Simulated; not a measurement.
Db+, configuration [Rn] 5f14 6d1 7s2 7d1 (not the ground configuration).

Method: scalar-relativistic Kohn-Sham, LDA (Slater exchange, VWN5 correlation), spin-polarised, spherical densities, point nucleus; open shells are filled with parallel spins first (spin-orbit coupling, left out, can overturn this in heavy ions); computed with a radial shooting solver on a logarithmic mesh with Libxc functionals.

Energy parts (eV):
| part | energy |
|---|---|
| total | -1074851.61 |
| kinetic | 1365507.83 |
| electron-nucleus | -2813496.49 |
| Hartree | 389059.24 |
| exchange-correlation | -15922.19 |

Orbitals (lengths in bohr, moments of r in powers of bohr; <r^-3> diverges for s and p1/2):
\begin{tabular}{lrrrr}
orbital & occ. & eigenvalue (eV) & <1/r> & <r^-3> \\ \hline
1s down & 1 & -162273.0 & 161.8 & - \\
1s up & 1 & -162273.0 & 161.8 & - \\
2s up & 1 & -32039.26 & 38.12 & - \\
2s down & 1 & -32039.24 & 38.12 & - \\
2p up & 3 & -25008.83 & 28.71 & 85480 \\
2p down & 3 & -25008.80 & 28.71 & 85480 \\
3s up & 1 & -8428.979 & 13.76 & - \\
3s down & 1 & -8428.970 & 13.76 & - \\
3p up & 3 & -6536.370 & 11.19 & 21880 \\
3p down & 3 & -6536.361 & 11.19 & 21880 \\
3d up & 5 & -5247.491 & 10.19 & 2101 \\
3d down & 5 & -5247.476 & 10.19 & 2101 \\
4s up & 1 & -2321.418 & 6.023 & - \\
4s down & 1 & -2321.400 & 6.023 & - \\
4p up & 3 & -1708.318 & 5.035 & 6159 \\
4p down & 3 & -1708.300 & 5.035 & 6159 \\
4d up & 5 & -1217.455 & 4.529 & 552.3 \\
4d down & 5 & -1217.434 & 4.529 & 552.3 \\
4f up & 7 & -737.0381 & 4.186 & 128.8 \\
4f down & 7 & -737.0189 & 4.186 & 128.8 \\
5s up & 1 & -568.7046 & 2.821 & - \\
5s down & 1 & -568.6645 & 2.821 & - \\
5p up & 3 & -368.5987 & 2.349 & 1670 \\
5p down & 3 & -368.5618 & 2.349 & 1670 \\
5d up & 5 & -195.9242 & 1.984 & 127.9 \\
5d down & 5 & -195.8813 & 1.984 & 127.9 \\
6s up & 1 & -99.6563 & 1.214 & - \\
6s down & 1 & -99.4118 & 1.216 & - \\
6p up & 3 & -51.8352 & 0.9269 & 272.3 \\
6p down & 3 & -51.3844 & 0.9296 & 274.4 \\
5f up & 7 & -38.4298 & 1.466 & 18.08 \\
5f down & 7 & -38.2938 & 1.469 & 18.14 \\
7s up & 1 & -17.6933 & 0.4618 & - \\
7s down & 1 & -17.1172 & 0.4598 & - \\
6d up & 1 & -15.8683 & 0.5948 & 10.17 \\
6d down & 0 & -15.2490 & 0.5947 & 10.21 \\
7p up & 0 & -9.6149 & 0.3304 & 31.99 \\
7p down & 0 & -9.1232 & 0.3299 & 31.69 \\
7d up & 1 & -4.0465 & 0.1940 & 1.066 \\
7d down & 0 & -3.6133 & 0.1880 & 1.000 \\
6f up & 0 & -2.4354 & 0.1609 & 0.05701 \\
6f down & 0 & -2.0763 & 0.1490 & 0.04351 \\
\end{tabular}

The highest occupied level is 7d up at -4.047 eV. The configuration is held as typed, so some empty levels lie below it. Spin moment in Bohr magnetons: 2. Summed over all electrons, <r^2> = 109.0 bohr^2, which gives a Langevin (diamagnetic) susceptibility term of -86.4 x 10^-6 cm^3/mol.

Cost: the run behind this took 0.46 s of wall time on one thread of Arm Neoverse V2. The host was shared with other jobs.
